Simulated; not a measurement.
The geometry has C3v symmetry (within 0.05 Å) and had no frequency check at the DFT level, so a distortion to lower symmetry isn't ruled out.

Z-matrix (Å, degrees):
```
B
N 1 1.5414
B 2 1.5858 1 109.82
H 3 1.2203 2 112.29 1 180.00
N 1 1.5858 2 109.27 3 180.00
H 5 1.0305 1 111.21 2 180.00
N 1 1.5859 2 109.27 3 -60.00
H 7 1.0305 1 111.20 2 179.98
N 1 1.5859 2 109.27 3 60.00
H 9 1.0305 1 111.19 2 -179.98
B 2 1.5859 1 109.81 5 -60.00
H 11 1.2203 2 112.29 1 179.99
B 2 1.5859 1 109.81 5 60.00
H 13 1.2203 2 112.29 1 -179.99
B 7 1.5861 8 106.92 1 -122.17
H 15 1.2275 7 111.47 8 -54.21
N 15 1.5424 16 114.81 7 120.53
H 17 1.0282 15 110.29 16 55.42
B 9 1.5861 10 106.92 1 122.17
H 19 1.2275 9 111.47 10 54.21
N 19 1.5424 20 114.81 9 -120.53
H 21 1.0282 19 110.29 20 -55.42
B 5 1.5862 6 106.91 1 122.17
H 23 1.2275 5 111.47 6 54.23
N 23 1.5424 24 114.80 5 -120.53
H 25 1.0282 23 110.29 24 -55.43
B 5 1.5862 6 106.91 23 115.65
H 27 1.2275 5 111.47 6 -54.23
N 27 1.5424 28 114.80 5 120.53
H 29 1.0282 27 110.29 28 55.43
B 7 1.5862 8 106.91 15 -115.66
H 31 1.2275 7 111.47 8 54.25
N 31 1.5423 32 114.79 7 -120.53
H 33 1.0282 31 110.29 32 -55.43
B 9 1.5862 10 106.91 19 115.66
H 35 1.2275 9 111.47 10 -54.25
N 35 1.5423 36 114.79 9 120.53
H 37 1.0282 35 110.29 36 55.43
N 27 1.5962 28 108.86 5 -117.67
H 39 1.0303 27 110.87 28 52.92
H 39 1.0303 40 103.19 27 116.03
N 23 1.5962 24 108.86 5 117.67
H 42 1.0303 23 110.87 24 -52.92
H 42 1.0303 43 103.19 23 -116.03
N 35 1.5962 36 108.87 9 -117.68
H 45 1.0303 35 110.88 36 52.90
H 45 1.0303 46 103.19 35 116.03
B 33 1.5974 34 103.37 31 -117.74
H 48 1.2273 33 110.00 34 -60.72
H 48 1.2335 49 112.92 33 -122.84
B 37 1.5974 38 103.37 35 117.74
H 51 1.2273 37 110.00 38 60.72
H 51 1.2335 52 112.92 37 122.84
B 25 1.5975 26 103.37 23 -117.72
H 54 1.2273 25 110.01 26 -60.68
H 54 1.2335 55 112.92 25 -122.84
```
Charge 0, multiplicity 1.

Task: What vertical ionisation energy (Delta-SCF), HOMO–LUMO gap, dipole moment, total energy and LUMO does the program with PBE0-D3(BJ)/def2-SVP // PBE-D3(BJ)/def2-SVP give?

Result: 
The vertical ionisation energy (Delta-SCF) is 8.17 eV and the HOMO–LUMO gap comes out as 6.56 eV. The dipole moment comes out as 11.78 D and the total energy is -1052.0274 Ha. The LUMO is -0.20 eV.
